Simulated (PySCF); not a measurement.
In(F)3(AsH3) (AsF3H3In), SMILES [AsH3].[F][In]([F])[F] (of its parts, which are bonded in the computed structure), neutral, multiplicity 1.

The structure is a stationary point at B3LYP-D3(BJ)/def2-SVP. The structure was generated by enumeration; whether it is a known compound was not checked. The def2 effective core potentials stand for the cores of In; spin–orbit coupling is left out.

The numbers are results of TDDFT-PBE0/def2-SVPD (PySCF), not measurements.

Vertical excitations; the highest root listed may be one member of a degenerate set. The molecule is in vacuum. State labels are in the subgroup Cs.

Computed UV-visible absorptions:
| state | symmetry | energy (eV) | λ (nm) | f | main pairs |
|---|---|---|---|---|---|
| S1 | A' | 6.27 | 198 | 0.303 | HOMO→LUMO 91 % |
| S2 | A" | 6.39 | 194 | 0.000 | HOMO−3→LUMO 97 % |
| S3 | A' | 6.43 | 193 | 0.010 | HOMO−4→LUMO, HOMO−1→LUMO (degenerate set) |
| S4 | A" | 6.43 | 193 | 0.010 | HOMO−5→LUMO, HOMO−2→LUMO (degenerate set) |
| S5 | A" | 6.46 | 192 | 0.033 | HOMO−2→LUMO, HOMO−5→LUMO (degenerate set) |
| S6 | A' | 6.46 | 192 | 0.033 | HOMO−1→LUMO, HOMO−4→LUMO (degenerate set) |
| S7 | A' | 7.39 | 168 | 0.051 | HOMO−6→LUMO 86 % |
| S8 | A" | 7.51 | 165 | 0.031 | HOMO→LUMO+2 (degenerate set) |
| S9 | A' | 7.51 | 165 | 0.031 | HOMO→LUMO+1 (degenerate set) |
| S10 | A' | 7.84 | 158 | 0.098 | HOMO−7→LUMO 75 % |
| T1 | A' | 5.55 | 224 | 0 | HOMO→LUMO 96 % |
| T2 | A" | 5.87 | 211 | 0 | HOMO−2→LUMO (degenerate set) |
| T3 | A' | 5.87 | 211 | 0 | HOMO−1→LUMO (degenerate set) |
| T4 | A" | 6.05 | 205 | 0 | HOMO−3→LUMO 94 % |
Triplets are in the Tamm–Dancoff approximation, which puts them higher than full response would, so one can lie above its singlet here.
